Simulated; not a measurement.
The gradient vanishes at this geometry of SbF2Cl.

```xyz
4

Sb     0.0146     0.0251     0.0000
F      1.9352     0.2974     0.0000
F     -0.7101     1.8244     0.0000
Cl    -1.2395    -2.1469     0.0000
```
Charge 0, spin multiplicity 1.

### Question
A frequency calculation with PBE0/def2-TZVP with def2 ECPs, restricted as run follows. What does it show?

### Answer
Saddle of order 2, 248i, 84i cm⁻¹. Vibrational wavenumbers (cm⁻¹): 248i, 84i, 103, 294, 566, 573. The lowest imaginary mode moves mainly F2, F3, Cl4, Sb1. Stepping along it and relaxing lowers the energy by 46.9 kcal/mol: the bonds are kept, in a shape that is pyramidal, angles summing to 287° (that point against this one: Cl–Sb 2.32 against 2.51 Å; F–Sb 1.89 against 1.94 Å; sorted bond angles differing by up to 32°), and the point group is then Cs (minimum).
